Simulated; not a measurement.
Born–Oppenheimer molecular dynamics of ClH₅SiZn (8 atoms, charge 0, multiplicity 1). It starts at the highest image of a converged band. Of that band: Beside the main top the profile has a ripple of under 15 meV (maxima at images 1, 3), which may be a very shallow well or noise. Neighbouring images differ by up to 2.2 eV, so the band resolves the path poorly. A vibrational analysis at the climbing image gives one clearly imaginary mode, 606i cm⁻¹: a first-order saddle point.

Theory: RKS BLYP-D4/def2-SVP.

```
ensemble                      : NVE (velocity Verlet)
time step                     : 0.5 fs
steps asked                   : 200
starting velocities drawn for : 300 K
seed                          : 6448
```

First frame:

```xyz
8
Properties=species:S:1:pos:R:3
Zn -1.448 -0.195 -1.285
H -0.070 -1.655 0.093
Cl -1.143 -2.655 -0.465
H 0.467 -0.805 0.205
Si 0.398 0.990 0.187
H -0.255 1.104 1.531
H 1.898 0.934 0.289
H 0.153 2.282 -0.557
```

Task: How far do the bonds stretch over the last three quarters of this one trajectory? (Pairs bonded in most of those frames.)

Result: 
| bond | mean (Å) | spread (Å) | shortest | longest |
| --- | --- | --- | --- | --- |
| Zn1–Cl3 | 2.223 | 0.202 | 1.97 | 2.58 |
| Zn1–Si5 | 2.401 | 0.182 | 2.15 | 2.65 |
| H2–H4 | 0.775 | 0.026 | 0.74 | 0.85 |
| Si5–H6 | 1.505 | 0.010 | 1.49 | 1.53 |
| Si5–H7 | 1.505 | 0.011 | 1.48 | 1.53 |
| Si5–H8 | 1.515 | 0.057 | 1.42 | 1.61 |

Mean temperature of the second half: 2468 K. The conserved energy stayed within 0.12 meV per atom of its start (net change 0.024 meV per atom), so the integration is sound. The system heated up, since it started high on the potential surface and ran downhill. A run of 0.1 ps of so small a system gives no equilibrium averages. The orbitals stay closed-shell, which can raise the energy where a bond breaks towards radicals; this wasn't checked here.

The run took 5.5 min on 2 threads of Arm Neoverse V1, on a shared host, peak memory 0.13 GiB.
